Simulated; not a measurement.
Input (RI-MP2/def2-QZVPP):
A basis named .json is the Basis Set Exchange file of that set.

Input:
```yaml
crystal:
  periodic: [false, false, false]
  atoms:
    - {symbol: Ir, position_ang: [-0.00000000, -0.00000000, -0.11859591]}
    - {symbol: C, position_ang: [0.00000000, 0.00000000, 1.52198079]}
basis:
  gaussian:
    orbitals: def2-QZVPP.json
    fitting: {mean_field: def2-universal-jkfit, correlation: def2-QZVPP-RIFIT.json}
magnetization: {spin_polarized: true, initial_magnetization: 1}
correlation: {method: mp2, electrons: outside_noble_gas}
```

Output:

```
Functional definition: HF
integrals: 0.07 GiB planned
302 factors; integrals over basis functions are off by at most 7.0e-1 eV
393 factors; integrals over basis functions are off by at most 1.6e0 eV
mean field: 0.26 GiB planned
mean field evaluation 1: about -3839.3069 eV, gradient 2.5e1 eV
mean field evaluation 2: about -3836.9124 eV, gradient 3.9e1 eV
mean field evaluation 4: about -3842.1474 eV, gradient 2.5e0 eV
mean field evaluation 8: about -3842.2475 eV, gradient 2.8e-1 eV
mean field evaluation 16: about -3842.3856 eV, gradient 1.1e-1 eV
mean field evaluation 32: about -3841.2048 eV, gradient 3.4e-1 eV
mean field evaluation 64: about -3841.1449 eV, gradient 1.2e1 eV
mean field evaluation 96: about -3841.3873 eV, gradient 2.7e0 eV
mean field evaluation 128: about -3842.4085 eV, gradient 2.8e0 eV
mean field evaluation 160: about -3841.4505 eV, gradient 2.3e0 eV
mean field evaluation 192: about -3841.2329 eV, gradient 6.0e-2 eV
mean field -3842.45817602 eV, -141.2077334572 hartree, gradient 2.0e-6 eV, S^2 1.396567; 20 other end points of the search recorded, 0 dependent functions left out
5 core orbitals not correlated
reference -3842.45817602 eV, -141.2077334572 hartree; 7, 6 occupied and 133, 134 virtual orbitals, 393 factors
second order -13.36586692 eV of doubles, -0.00000000 eV of singles
Total energy: -3855.82404295 eV, -141.6989200068 hartree
```

The spin state was set by rule; other spins were not relaxed. The lowest UHF solution found has its unpaired electron in a δ orbital (A2 in C2v), so the energies belong to a ²Δ-type determinant, not to the ²Σ⁺ ground state known for IrC.

The determinant is spin-contaminated: <S^2> is 1.40 against 0.75 for a pure state.
